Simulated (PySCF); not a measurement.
Compound: C₅H₁₄SSi₂.
Atom-mapped SMILES: `[CH3:1][CH2:2][Si:3]1([CH2:4][SiH3:5])[CH2:6][S:7][CH2:8]1`

NICS is the negative of the GIAO shielding at a point without a nucleus: at the ring centre (0) and 1 Å above and below it (1); zz is the component along the ring normal. Level: GIAO PBE0/pcSseg-1 (PySCF, non-relativistic, gas phase) on the GFN2-xTB geometry, one conformer.

Ring bond lengths (Å), with Mayer bond orders in brackets: Si3–C6 1.917 (0.84), C6–S7 1.835 (1.01), S7–C8 1.837 (1.01), C8–Si3 1.923 (0.84).

Q: Give the NICS values of each ring in ppm.

A: 
| ring | type | NICS(0) | NICS(1), two faces | NICS(1)zz, two faces | rms pucker (Å) | centre to ring atoms, mean (Å) |
| --- | --- | --- | --- | --- | --- | --- |
| Si3–C6–S7–C8 | 4-membered ring with S and Si; formal bonds all single | -1.9 | 0.2 / 0.1 | 7.2 / 7.3 | 0.02 | 1.33 |

Q: What can be read from them?

A: 
- Si3–C6–S7–C8: mean NICS(1)zz 7.3 ppm, deshielded. Si3, C6, C8 have four or more neighbours, so the value isn't read as a sign of a π ring current.

Q: What is the mean of the two in-plane components of NICS at the second NICS(1) probe listed for ring Si3–C6–S7–C8, 1 Å off the ring?

A: The isotropic value is a third of the trace: (3 × 0.1 − (7.3))/2 = -3.5 ppm.

Q: What are the shieldings of the ring atoms and their hydrogens in the same run (means over atoms taken as equivalent)?

A: 
| atoms | environment | σ isotropic (ppm) |
| --- | --- | --- |
| Si3 | four-coordinate silicon | 322.8 |
| C6 (×2) | sp3 carbon bound to sulfur | 163.8 |
| S7 | sulfide sulfur | 567.0 |
| H on C6 (×2) | methylene hydrogen | 29.35 |
| H on C6 (×2) | methylene hydrogen | 29.21 |

Conformer computed: `[CH3:1][CH2:2][Si:3]1([CH2:4][SiH3:5])[CH2:6][S:7][CH2:8]1`: C1–C2–Si3–C4 50°, C2–Si3–C4–Si5 58°.

Run time: the PBE0/pcSseg-1 NMR shielding run behind this (22 atoms in its input) needed 88 s of wall time on one thread of Arm Neoverse N1, with a peak memory of 1.1 GiB. The host was shared with other jobs, which can slow a run.
